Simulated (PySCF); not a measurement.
## Small edits and their spectra

Starting compound: SMILES C1[C@](C)(F)CCC[C@@H]1F, C$_{7}$H$_{12}$F$_{2}$.

1H NMR (500 MHz, computed): δ 4.54 (m, 1H), 2.40 (m, 1H), 2.16 (m, 1H), 1.92 (m, 1H), 1.79 (m, 1H), 1.78 (m, 1H), 1.65 (m, 1H), 1.41 (m, 1H), 1.35 (m, 3H), 1.10 (m, 1H). 13C{1H} NMR (computed): δ 96.3 (C), 93.2 (CH), 48.6 (CH2), 40.4 (CH2), 36.5 (CH2), 26.5 (CH3), 23.3 (CH2).

PySCF 2.14 calculation with structure optimised with GFN2-xTB and NMR shieldings at PBE0/pcSseg-1/GIAO; one averaged value for each set of equivalent atoms, a single conformation, no solvent, non-relativistic.

Shifts are taken against calculated references (same method and geometry level): 1H and 13C vs TMS. Splittings of carbon signals by F and P are missing where no couplings were computed. Where no couplings were computed, multiplicities follow the n + 1 count of equivalent neighbours, and m marks all less simple cases (inequivalent or close neighbours, rings, F or P nearby). Shifts are as computed. Against solution values, carbons near 30 ppm lie about +3 ppm off and those near 130 ppm about +5 ppm. Of 1309 compounds with measured shifts, 239 miss one by over three times the rms of a fit or turn the order of signals round; such compounds aren't used in these exercises.

(1) What are the spectra after this edit: C-C bond made double, giving `C[C@@]1(F)CCC=C(F)C1`?

(2) What are the spectra after this edit: C replaced by Si, giving `F[C@@H]1CCC[C@@](F)([SiH3])C1`?

Answers

(1) 1H NMR (500 MHz, computed): δ 5.43 (m, 1H), 2.82 (m, 1H), 2.38 (m, 1H), 2.28 (m, 1H), 2.16 (m, 1H), 1.81 (m, 1H), 1.81 (m, 1H), 1.43 (m, 3H). 13C{1H} NMR (computed): δ 168.2 (C), 107.7 (CH), 95.4 (C), 42.6 (CH2), 37.3 (CH2), 25.2 (CH3), 24.1 (CH2).

(2) 1H NMR (500 MHz, computed): δ 4.65 (m, 1H), 3.95 (m, 3H), 2.78 (m, 1H), 2.22 (m, 1H), 2.20 (m, 1H), 1.95 (m, 1H), 1.83 (m, 1H), 1.67 (m, 1H), 1.40 (m, 1H), 1.18 (m, 1H). 13C{1H} NMR (computed): δ 95.5 (C), 92.6 (CH), 48.1 (CH2), 40.3 (CH2), 36.8 (CH2), 23.1 (CH2).

Run times: 3 timed runs behind this (PBE0/pcSseg-1 NMR shielding; inputs of 19 to 21 atoms) needed 43 to 71 s of wall time each, on one thread of Arm Neoverse N1 or Arm Neoverse V1. The hosts were shared with other jobs.
